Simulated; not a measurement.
Reactions of `CC(C)[O][In]([Cl])[Cl]`.

Isolated molecules relaxed with PBE0-D4/def2-TZVP; ΔE leaves out vibrations. CBS: MP2 limit from def2 TZ/QZ plus the TZ coupled-cluster correction, frozen cores. This one scheme is used for every species. def2 core potentials past Kr. For Br, Ga, Ge, In outer-core shells are correlated without core-valence functions, which leaves a few kJ/mol of doubt a bond. Scalar relativity is left out up to krypton. One conformer a species, not always the lowest.

(1) Order these by ΔE at CCSD(T)/CBS, lowest first. (Estimate.)
A. `CC(C)[O][In]([Cl])[Cl]` + `OB(F)[SiH3]` → `[SiH3][In]([Cl])[Cl]` + `CC(C)OB(O)F`
B. `CC(C)[O][In]([Cl])[Cl]` + `C[S][Al]([CH3])[F]` → `C[S][In]([Cl])[Cl]` + `CC(C)[O][Al]([CH3])[F]`
C. `CC(C)[O][In]([Cl])[Cl]` + NH₃ → `CC(C)N` + `[OH][In]([Cl])[Cl]`
D. `CC(C)[O][In]([Cl])[Cl]` + `[CH3][Al]([F])[GeH3]` → `[Cl][In]([Cl])[GeH3]` + `CC(C)[O][Al]([CH3])[F]`
E. `CC(C)[O][In]([Cl])[Cl]` + `[Cl][GaH][Br]` → `[Cl][In]([Cl])[Br]` + `CC(C)[O][GaH][Cl]`

Largest T1 diagnostic: 0.014, for `[OH][In]([Cl])[Cl]`.

## Answers

(1) A (-172.9 kJ/mol), D (-153.4 kJ/mol), B (-90.0 kJ/mol), E (-32.2 kJ/mol), C (+0.1 kJ/mol).

Wall-clock times of runs on species here: PBE0-D4/def2-TZVP vibrational analysis (11 runs), 7.5 s to 2.8 min each. They ran on 2 to 4 threads of various AMD EPYC, Arm Neoverse and Intel Xeon processors (where recorded). Some shared hosts; development build.
